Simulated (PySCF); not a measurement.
Species: ZrF4(tmeda), C6H16F4N2Zr (singlet state).
Cartesian coordinates in Å at the PBE0-D3(BJ)/def2-SVP level; atoms count from 1:
```
atom  x, y, z in Å
Zr1   -1.3212   -1.3307   -0.0037
F2    -0.9956   -0.9603    1.8922
F3    -0.9487   -0.9933   -1.8971
N4     1.1316   -0.9971   -0.0326
C5     1.7293   -1.3321    1.2621
C6     1.7091   -1.8597   -1.0686
C7     1.3368    0.4181   -0.3722
C8     0.4000    1.3412    0.3846
N9    -1.0110    1.1238    0.0348
C10   -1.3430    1.7248   -1.2594
C11   -1.8853    1.6898    1.0676
H12    2.8269   -1.1996    1.2294
H13    1.5030   -2.3793    1.5034
H14    1.3019   -0.7146    2.0590
H15    2.7994   -1.6970   -1.1556
H16    1.2218   -1.6529   -2.0288
H17    1.5229   -2.9096   -0.8064
H18    1.1747    0.5270   -1.4537
H19    2.3849    0.7133   -0.1719
H20    0.6856    2.3932    0.1914
H21    0.5037    1.1744    1.4660
H22   -1.2230    2.8236   -1.2196
H23   -2.3858    1.4885   -1.5099
H24   -0.7150    1.3087   -2.0539
H25   -1.7334    2.7813    1.1591
H26   -2.9320    1.4948    0.7986
H27   -1.6797    1.2012    2.0274
F28   -3.2200   -0.9954   -0.0381
F29   -0.9577   -3.2241    0.0265
```

Method: PBE0-D3(BJ)/def2-SVP geometry optimisation, gas phase, def2 core potentials past Kr (PySCF 2.14.0).

Masses are those of the commonest isotopes; rigid-rotor values at the optimised geometry. The values belong to one conformer.

Task: Give the principal moments of inertia and the rotational constants in GHz.

Result: Ia = 720.87, Ib = 761.46, Ic = 1006.36 u·Å²; 505379 MHz·u·Å²/I gives 701.1, 663.7 and 502.2 MHz, that is A = 0.7011, B = 0.6637, C = 0.5022 GHz.

Task: Classify the top.

Result: An asymmetric top. Ray's parameter κ = (2B − A − C)/(A − C) = 0.624; −1 is the prolate and +1 the oblate limit.

Task: Is it planar, by Δ = Ic − Ia − Ib?

Result: Not planar: Δ = Ic − Ia − Ib = -475.97 u·Å². For a rigid frame Δ = −2 Σ m c², so Σ m c² = 237.99 u·Å² lies off the ab plane: 32.74 from hydrogen and 205.24 from heavier atoms. The atom farthest from that plane is 2.10 Å away.

Task: Give the other two planar moments, Paa and Pbb, and the rms extents of the mass along the axes.

Result: Paa = Σ m a² = (Ib + Ic − Ia)/2 = 523.48 and Pbb = Σ m b² = (Ia + Ic − Ib)/2 = 482.88 u·Å². With the mass M = 282.03 u, the rms extents √(P/M) along a, b and c are 1.36, 1.31, 0.92 Å.

Task: List the rotational levels J(Ka,Kc) to J = 2 (MHz).

Result: Above 0(0,0):
J = 1: 1(0,1) 1166, 1(1,1) 1203, 1(1,0) 1365
J = 2: 2(0,2) 3368, 2(1,2) 3374, 2(1,1) 3858, 2(2,1) 3970, 2(2,0) 4100
Those of J = 1 are B + C, A + C and A + B.

Task: Which types of transition are allowed, and where do some lines up to J = 5 fall?

Result: The dipole components are |μa| = 0.00 D, |μb| = 6.90 D, |μc| = 0.00 D; the symmetry axis of this C2 structure is b, so μa and μc vanish by symmetry and there are no a-type or c-type lines. Some lines, for components of 0.1 D or more:

```
type  branch         J(Ka,Kc)   MHz  lower level (cm⁻¹)
   b       Q  4(4,0) ← 4(3,1)   429               0.444
   b       Q  2(2,1) ← 2(1,2)   597               0.113
   b       Q  5(5,1) ← 5(4,2)   837               0.659
   b       Q  5(4,2) ← 5(3,3)   946               0.628
   b       Q  5(3,3) ← 5(2,4)  1251               0.586
   b       Q  4(2,3) ← 4(1,4)  1252               0.359
   b       Q  5(2,4) ← 5(1,5)  1610               0.532
   b       R  3(0,3) ← 2(1,2)  3189               0.113
   b       R  3(1,2) ← 2(2,1)  3470               0.132
   b       R  5(1,5) ← 4(0,4)  5201               0.359
   b       R  4(4,1) ← 3(3,0)  5451               0.274
   b       R  4(4,0) ← 3(3,1)  5603               0.271
   b       R  4(2,2) ← 3(1,3)  6289               0.219
   b       R  5(5,1) ← 4(4,0)  6879               0.458
```

Task: Estimate the classical rotational partition function at 50 K, 100 K and 500 K.

Result: Point group C2, symmetry number σ = 2; q = (√π/σ)·√((kT/h)³/(ABC)), k/h = 20836.6 MHz/K: 61700 at 50 K, 174000 at 100 K, 1950000 at 500 K.

PBE0-D3(BJ)/def2-SVP frequencies: not computed here. No vibrational averaging or centrifugal distortion is included, and the geometry carries the error of its method. A rigid rotor knows nothing of internal rotation, which can split or shift real lines. Quadrupole hyperfine structure (14N) is left out.

The run took 9.3 min wall, 20 min CPU on 2 threads, Intel Xeon Platinum 8259CL at 2.50 GHz (x86_64) (shared host), and the process peaked at 2.4 GiB of memory. That covers the optimisation of the geometry.
